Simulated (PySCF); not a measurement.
Compound: C₄H₁₃Si₂ (doublet state).
Z-matrix (Å and degrees, GFN2-xTB geometry), rows numbered from 1:
```
C 
C   1  1.4791
Si  2  1.8435  1  124.51
C   3  1.9240  2  112.46  1   -78.31
C   4  1.5275  3  110.91  2   -63.76
Si  4  1.9016  3  114.18  2    62.51
H   1  1.0945  2  110.81  3   120.09
H   1  1.0868  2  111.71  3    -1.19
H   1  1.0945  2  110.64  3  -122.59
H   2  1.0810  1  114.88  3  -179.48
H   3  1.4702  2  108.76  1   162.21
H   3  1.4708  2  110.87  1    41.30
H   4  1.0958  3  105.70  2   179.87
H   5  1.0896  4  111.08  3   -55.16
H   5  1.0885  4  110.64  3    64.66
H   5  1.0900  4  111.22  3  -175.40
H   6  1.4648  4  110.07  3    52.33
H   6  1.4655  4  110.21  3   -68.76
H   6  1.4679  4  109.52  3   172.10
```

The hyperfine couplings belong to this conformer and change with its torsions.

Identity: `C[CH][SiH2][C@@H](C)[SiH3]` [radical].

Computed with UKS B3LYP, pcH-1 on C H Si, non-relativistic, mean-field spin-orbit, GIAO in PySCF. One conformer (not necessarily the lowest) at the GFN2-xTB geometry, without solvent, vibrations or thermal averaging. Couplings are sensitive to structure, and on GFN2-xTB geometries they can be far from those on DFT ones. The SCF solution wasn't tested for stability.

The isotropic 13C couplings are +78.5, +38.9, -30.6 MHz. Assign them to C1; C2; C4.

| site | a_iso (MHz) | ρ(0) (bohr⁻³) | position | distance from C2 (Å) | spin population | largest \|T\| (MHz) |
| --- | --- | --- | --- | --- | --- | --- |
| C1 | -30.6 | -0.0273 | 1 bond from C2 | 1.48 | -0.08 | 3.1 |
| C2 | +78.5 | +0.0699 | largest spin population | 0.00 | +0.99 | 147.7 |
| C4 | +38.9 | +0.0346 | 2 bonds from C2 | 3.13 | +0.04 | 8.2 |

The isotropic 29Si couplings are +47.2, +2.0 MHz. Assign them to Si3; Si6.

```json
{"site": "Si3", "a_iso (MHz)": "+47.2", "ρ(0) (bohr⁻³)": "-0.0532", "position": "1 bond from C2", "distance from C2 (Å)": "1.84", "spin population": "-0.02", "largest |T| (MHz)": "2.5"}
{"site": "Si6", "a_iso (MHz)": "+2.0", "ρ(0) (bohr⁻³)": "-0.0022", "position": "3 bonds from C2", "distance from C2 (Å)": "3.85", "spin population": "0.00", "largest |T| (MHz)": "0.4"}
```

ρ(0) is the spin density at the nucleus and T the dipolar tensor; a_iso includes a spin–orbit part; entries for several nuclei are means. The largest Mulliken spin populations are on C2 (+0.99) and C1 (-0.08). C2 is the only atom above +0.15. The positive populations add up to 1.15 and the negative ones to -0.15, together 2S = 1. The angles at C2 add up to 360.0°, so it is planar; its axial dipolar tensor and the negative coupling of its proton fit spin in a p orbital normal to that plane.

Nuclei that the bonding pattern makes equivalent are averaged, as if the motion that swaps them (rotation, inversion, ring flip) were fast. The three 1H nuclei of mean +78.5 MHz run from 1.9 to 117.1 MHz in the frozen geometry.

Time: 95 s (with the writing of density and orbital grids); peak memory 0.98 GiB. Hardware: Arm Neoverse V1, one thread, shared host.
